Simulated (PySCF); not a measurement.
Isomers of C6H7F3OS, one GFN2-xTB conformer each. Single-point energies are computed at PBE0/pcSseg-1 (PySCF, gas phase, no added dispersion term), electronic only.

**Question.** Rank them by PBE0/pcSseg-1 energy, lowest first (kJ/mol).
A. `[CH2:1]=[CH:2]/[C:3](=[CH:4]/[S@:5]([CH3:6])=[O:7])[C:8]([F:9])([F:10])[F:11]` with C1–C2–C3–C4 -177°, C3–C4–S5–C6 -87°
B. `[O:1]=[C:2]1[CH2:3][CH2:4][S:5][CH2:6][C@@H:7]1[C:8]([F:9])([F:10])[F:11]` with O1–C2–C3–C4 -116°, C2–C3–C4–S5 -64°, C3–C4–S5–C6 59°, C4–S5–C6–C7 -59°

**Answer.** B (0.0), A (301.2).

As drawn, the lower has a C=O bond, which the higher lacks; the higher has an S=O bond and a C=C bond outside aromatic rings, which the lower lacks. GFN2-xTB itself gives, in the same order: 0.0, 209.7. Both levels put the same isomer lowest.

**Question.** Which frontier levels, dipoles and rotational constants go with these structures?

**Answer.** 
| SMILES | HOMO (eV, PBE0/pcSseg-1) | LUMO (eV) | dipole (D) | A, B, C (MHz) |
| --- | --- | --- | --- | --- |
| O=C1CCSC[C@@H]1C(F)(F)F | -7.13 | -1.15 | 3.31 | 1630, 720.7, 570.1 |
| C=C/C(=C/[S@](C)=O)C(F)(F)F | -6.92 | -2.03 | 3.17 | 1668, 635.7, 552.4 |

Time and hardware: of two timed runs behind this (PBE0/pcSseg-1 NMR shielding; inputs of 18 atoms), the shorter needed 46 s of wall time and the longer 82 s, on one thread of Arm Neoverse N1 (where recorded). Some hosts were shared, so the times are rough.
